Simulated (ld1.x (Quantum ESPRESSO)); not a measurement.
PBEsol PAW dataset for rhenium, fully relativistic all-electron reference.

Input for ld1.x (Quantum ESPRESSO) 7.5:

```
&input
   title='Re', zed=75., rel=2, dft='PBESOL', iswitch=3,
   config='[Xe] 4f14 5d5.5 6s1.5 6p0', rel_dist='average',
   nld=5, rlderiv=3.75, eminld=-2.0, emaxld=5.0, deld=0.02
 /
 &inputp
   pseudotype=3, lpaw=.true., tm=.true., lloc=-1, rcloc=2.70,
   nlcc=.true.,
   which_augfun='BESSEL', rmatch_augfun=1.80,
   file_pseudopw='Re.UPF', file_wfcaegen='ae.wfc', file_wfcncgen='nc.wfc', file_beta='beta', file_chi='chi', file_wfcusgen='us.wfc'
 /
6
6S  1  0   1.50   0.00  1.85  2.45  0.0
6S  1  0   0.00   4.70  1.85  2.45  0.0
6P  2  1   0.00   0.00  2.50  3.45  0.0
6P  2  1   0.00   0.25  2.50  3.45  0.0
5D  3  2   5.50   0.00  1.90  2.15  0.0
5D  3  2   0.00   2.40  1.90  2.15  0.0
 &test
   configts(1)='5d5.5 6s1.5 6p0'
 /
```

Command:

```bash
ld1.x < Re.in > Re.out
```

Resulting log (shortened: banner, matrices, multipoles, cross overlaps and the repeated all-electron block are left out):

```
Program LD1 v.7.5
     --------------------------- All-electron run ----------------------------

     Re
     dirac relativistic calculation

     atomic number is 75.00
     dft =PBESOL   lsd =0 sic =0 latt =0  beta=0.20 tr2=1.0E-14
     Exchange-correlation= PBESOL
                           (   1   4  10   8   0   0   0)
     mesh =1275 r(mesh) = 100.23444 a.u. xmin = -7.00 dx = 0.01250
     1 Ry =  13.60569312 eV, c = 137.03599908

     n l j   nl                  e(Ry)          e(Ha)          e(eV)
     Spin orbit split results
     1 0 0.5 1S 1( 2.00)     -5257.7969     -2628.8985    -71535.9716
     2 0 0.5 2S 1( 2.00)      -910.8990      -455.4495    -12393.4128
     2 1 0.5 2P 1( 2.00)      -871.5739      -435.7869    -11858.3669
     2 1 1.5 2P 1( 4.00)      -765.8062      -382.9031    -10419.3241
     3 0 0.5 3S 1( 2.00)      -210.7920      -105.3960     -2867.9709
     3 1 0.5 3P 1( 2.00)      -193.2518       -96.6259     -2629.3246
     3 1 1.5 3P 1( 4.00)      -170.2854       -85.1427     -2316.8506
     4 0 0.5 4S 1( 2.00)       -43.8962       -21.9481      -597.2384
     4 1 0.5 4P 1( 2.00)       -36.5839       -18.2920      -497.7499
     4 1 1.5 4P 1( 4.00)       -31.2192       -15.6096      -424.7583
     3 2 1.5 3D 1( 4.00)      -140.8423       -70.4211     -1916.2570
     3 2 2.5 3D 1( 6.00)      -135.8561       -67.9281     -1848.4171
     5 0 0.5 5S 1( 2.00)        -6.1718        -3.0859       -83.9723
     5 1 0.5 5P 1( 2.00)        -3.9628        -1.9814       -53.9173
     5 1 1.5 5P 1( 4.00)        -3.1561        -1.5781       -42.9412
     4 2 1.5 4D 1( 4.00)       -19.2200        -9.6100      -261.5013
     4 2 2.5 4D 1( 6.00)       -18.2289        -9.1144      -248.0164
     4 3 2.5 4F 1( 6.00)        -3.1220        -1.5610       -42.4767
     4 3 3.5 4F 1( 8.00)        -2.9373        -1.4687       -39.9644
     5 2 1.5 5D 1( 2.20)        -0.3831        -0.1916        -5.2126
     5 2 2.5 5D 1( 3.30)        -0.3207        -0.1603        -4.3628
     6 0 0.5 6S 1( 1.50)        -0.4154        -0.2077        -5.6517
     6 1 0.5 6P 1( 0.00)        -0.1116        -0.0558        -1.5184
     6 1 1.5 6P 1( 0.00)        -0.0755        -0.0378        -1.0274
     Averaged results
     1 0     1S 1( 2.00)     -5257.7969     -2628.8985    -71535.9716
     2 0     2S 1( 2.00)      -910.8990      -455.4495    -12393.4128
     2 1     2P 1( 6.00)      -801.0621      -400.5310    -10899.0050
     3 0     3S 1( 2.00)      -210.7920      -105.3960     -2867.9709
     3 1     3P 1( 6.00)      -177.9408       -88.9704     -2421.0086
     4 0     4S 1( 2.00)       -43.8962       -21.9481      -597.2384
     4 1     4P 1( 6.00)       -33.0074       -16.5037      -449.0888
     3 2     3D 1(10.00)      -137.8506       -68.9253     -1875.5530
     5 0     5S 1( 2.00)        -6.1718        -3.0859       -83.9723
     5 1     5P 1( 6.00)        -3.4250        -1.7125       -46.5999
     4 2     4D 1(10.00)       -18.6253        -9.3127      -253.4104
     4 3     4F 1(14.00)        -3.0165        -1.5082       -41.0411
     5 2     5D 1( 5.50)        -0.3456        -0.1728        -4.7027
     6 0     6S 1( 1.50)        -0.4154        -0.2077        -5.6517
     6 1     6P 1( 0.00)        -0.0875        -0.0438        -1.1910

     final scf error:  1.9E-15 reached in  28 iterations

     Etot =  -33425.806372 Ry,  -16712.903186 Ha, -454781.263880 eV

     Ekin =   37806.668015 Ry,   18903.334008 Ha,  514385.923018 eV
     Encl =  -83648.964653 Ry,  -41824.482327 Ha,-1138102.143128 eV
     Eh   =   13072.605642 Ry,    6536.302821 Ha,  177861.860686 eV
     Exc  =    -656.115376 Ry,    -328.057688 Ha,   -8926.904455 eV

     normalization and overlap integrals

     s(1S/1S) =  1.000000  <r> =   0.0180  <r2> =    0.0004  r(max) =   0.0112
     s(2S/2S) =  1.000000  <r> =   0.0756  <r2> =    0.0068  r(max) =   0.0644
     s(2P/2P) =  1.000000  <r> =   0.0625  <r2> =    0.0049  r(max) =   0.0483
     s(2P/2P) =  1.000000  <r> =   0.0705  <r2> =    0.0061  r(max) =   0.0547
     s(3S/3S) =  1.000000  <r> =   0.1970  <r2> =    0.0445  r(max) =   0.1818
     s(3P/3P) =  1.000000  <r> =   0.1870  <r2> =    0.0408  r(max) =   0.1708
     s(3P/3P) =  1.000000  <r> =   0.2019  <r2> =    0.0473  r(max) =   0.1841
     s(4S/4S) =  1.000000  <r> =   0.4405  <r2> =    0.2193  r(max) =   0.4148
     s(4P/4P) =  1.000000  <r> =   0.4451  <r2> =    0.2257  r(max) =   0.4148
     s(4P/4P) =  1.000000  <r> =   0.4786  <r2> =    0.2607  r(max) =   0.4415
     s(3D/3D) =  1.000000  <r> =   0.1765  <r2> =    0.0366  r(max) =   0.1451
     s(3D/3D) =  1.000000  <r> =   0.1811  <r2> =    0.0384  r(max) =   0.1488
     s(5S/5S) =  1.000000  <r> =   1.0372  <r2> =    1.2092  r(max) =   0.9347
     s(5P/5P) =  1.000000  <r> =   1.1389  <r2> =    1.4705  r(max) =   1.0075
     s(5P/5P) =  1.000000  <r> =   1.2431  <r2> =    1.7547  r(max) =   1.0860
     s(4D/4D) =  1.000000  <r> =   0.4935  <r2> =    0.2824  r(max) =   0.4361
     s(4D/4D) =  1.000000  <r> =   0.5049  <r2> =    0.2954  r(max) =   0.4471
     s(4F/4F) =  1.000000  <r> =   0.5763  <r2> =    0.4133  r(max) =   0.4148
     s(4F/4F) =  1.000000  <r> =   0.5852  <r2> =    0.4267  r(max) =   0.4200
     s(5D/5D) =  1.000000  <r> =   1.9208  <r2> =    4.5070  r(max) =   1.4120
     s(5D/5D) =  1.000000  <r> =   2.0198  <r2> =    5.0178  r(max) =   1.4478
     s(6S/6S) =  1.000000  <r> =   3.1069  <r2> =   11.0560  r(max) =   2.5728
     s(6P/6P) =  1.000000  <r> =   4.4261  <r2> =   23.2147  r(max) =   3.3872
     s(6P/6P) =  1.000000  <r> =   5.0622  <r2> =   30.5316  r(max) =   3.8382

     ------------------------ End of All-electron run ------------------------

     --------------------- Generating PAW atomic setup --------------------

      Generating local potential from pseudized AE potential:
      Matching radius rcloc =   2.7000

      Local pseudo, rcloc= 2.671 Estimated cut-off energy=     3.48 Ry

      Computing core charge for nlcc:

       r > 1.41 : true rho core
       r < 1.41 : rho core = a sin(br)/r    a=   8.93  b=   1.85

      Integrated core pseudo-charge :   9.36

     Fully relativistic calculation: |psi|^2

     Wfc 6S LC norm =  0.99994999 SC norm =  0.00004903 missing  0.00000098
     Speed at rcutus      0.553 a.u.,  v/c =  0.004039,  (v/c)^2 =  0.00001631

     Wfc 6P LC norm =  0.99997676 SC norm =  0.00002317 missing  0.00000007
     Speed at rcutus      0.336 a.u.,  v/c =  0.002452,  (v/c)^2 =  0.00000601

     Wfc 6P LC norm =  0.99998247 SC norm =  0.00001543 missing  0.00000210
     Speed at rcutus      0.319 a.u.,  v/c =  0.002326,  (v/c)^2 =  0.00000541

     Wfc 5D LC norm =  0.99985778 SC norm =  0.00014221 missing  0.00000002
     Speed at rcutus      0.701 a.u.,  v/c =  0.005113,  (v/c)^2 =  0.00002614

     Wfc 5D LC norm =  0.99987015 SC norm =  0.00012928 missing  0.00000057
     Speed at rcutus      0.727 a.u.,  v/c =  0.005306,  (v/c)^2 =  0.00002816
      Wfc-us  6S rcutus= 2.478  Estimated cut-off energy=     7.11 Ry
      Wfc-us  6S rcutus= 2.478  Estimated cut-off energy=    16.21 Ry
      Wfc-us  6P rcutus= 3.430  Estimated cut-off energy=     6.37 Ry
      Wfc-us  6P rcutus= 3.430  Estimated cut-off energy=     6.24 Ry
      Wfc-us  6P rcutus= 3.430  Estimated cut-off energy=     7.07 Ry
      Wfc-us  6P rcutus= 3.430  Estimated cut-off energy=     6.74 Ry
      Wfc-us  5D rcutus= 2.133  Estimated cut-off energy=    25.39 Ry
      Wfc-us  5D rcutus= 2.133  Estimated cut-off energy=    25.27 Ry
      Wfc-us  5D rcutus= 2.133  Estimated cut-off energy=    45.63 Ry
      Wfc-us  5D rcutus= 2.133  Estimated cut-off energy=    44.99 Ry

     Required augmentation: BESSEL   radius:    1.800000
     Suggested rho cutoff for augmentation:  30.20 Ry

     Estimated PAW energy = -669.992839 Ryd

     ------------------- End of pseudopotential generation -------------------

     Computing logarithmic derivative in   3.76701
     Computing logarithmic derivative in   3.76701
     Computing the partial wave expansion
     R is outside the sphere for l=    0 j= 0.50
     R is outside the sphere for l=    0 j= 0.50
     R is outside the sphere for l=    1 j= 0.50
     R is outside the sphere for l=    1 j= 0.50
     R is outside the sphere for l=    1 j= 1.50
     R is outside the sphere for l=    1 j= 1.50
     R is outside the sphere for l=    2 j= 1.50
     R is outside the sphere for l=    2 j= 1.50
     R is outside the sphere for l=    2 j= 2.50
     R is outside the sphere for l=    2 j= 2.50

     ---------------------- Testing the pseudopotential ----------------------

     Re
     dirac relativistic calculation

     atomic number is 75.00   valence charge is  7.00
     dft = SLA  PW   PSX  PSC   lsd =0 sic =0 latt =0  beta=0.20 tr2=1.0E-14
     mesh =1275 r(mesh) = 100.23444 xmin = -7.00 dx = 0.01250

     n l  j  nl             e AE (Ry)       e PS (Ry)    De AE-PS (Ry)
     3 2 1.5 5D   1( 2.20)       -0.38312       -0.38312        0.00000
     3 2 2.5 5D   1( 3.30)       -0.32066       -0.32066        0.00000
     1 0 0.5 6S   1( 1.50)       -0.41539       -0.41539        0.00000
     2 1 0.5 6P   1( 0.00)       -0.11160       -0.11160       -0.00000
     2 1 1.5 6P   1( 0.00)       -0.07551       -0.07551        0.00000

     eps = 8.3E-16  iter =  3

     Etot =  -33425.806372 Ry,  -16712.903186 Ha, -454781.263880 eV
     Etotps =  -669.992844 Ry,    -334.996422 Ha,   -9115.717028 eV

     Ekin =      62.643990 Ry,      31.321995 Ha,     852.314908 eV
     Encl =     -96.783950 Ry,     -48.391975 Ha,   -1316.812721 eV
     Ehrt =      20.262491 Ry,      10.131246 Ha,     275.685235 eV
     Ecxc =    -656.115375 Ry,    -328.057688 Ha,   -8926.904450 eV
     (Ecc =     -12.115419 Ry,      -6.057709 Ha,    -164.838667 eV)

     ---------------------- End of pseudopotential test ----------------------
```

Generation and configuration tests took about 3 s on one core of a shared server CPU.
